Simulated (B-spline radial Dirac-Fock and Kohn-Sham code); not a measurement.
# Form factor and incoherent scattering function of Cm⁵⁺

System: the Cm⁵⁺ ion, [Rn] 5f5.

Model: Dirac-Fock orbitals of the configuration average with a finite nucleus. Program: a radial atomic solver. f₀ is the Fourier transform of the spherical electron density, S the Waller-Hartree incoherent function, and s = sin θ/λ.

```csv
s (Å⁻¹),f₀,S
0,91.000,0.000
0.05,90.221,0.785
0.1,88.004,2.860
0.15,84.664,5.610
0.2,80.620,8.505
0.25,76.287,11.310
0.3,71.988,13.995
0.35,67.932,16.561
0.4,64.212,18.982
0.45,60.842,21.232
0.5,57.792,23.318
0.6,52.469,27.141
0.7,47.921,30.693
0.8,43.961,34.031
0.9,40.489,37.143
1,37.434,40.028
1.1,34.723,42.678
1.2,32.287,45.079
1.4,28.037,49.154
1.6,24.431,52.493
1.8,21.413,55.404
2,18.977,58.060
2.5,15.052,63.926
3,12.879,68.731
3.5,11.174,72.413
4,9.560,75.173
5,6.949,79.047
6,5.478,81.726
```

f₀ starts at the number of electrons, 91, and has fallen to half at s ≈ 0.76 Å⁻¹. The sum of ⟨r²⟩ over the electrons is 42.82 bohr².

Values without a named source are computed, but for edge energies of neutral atoms, which are taken from tables.
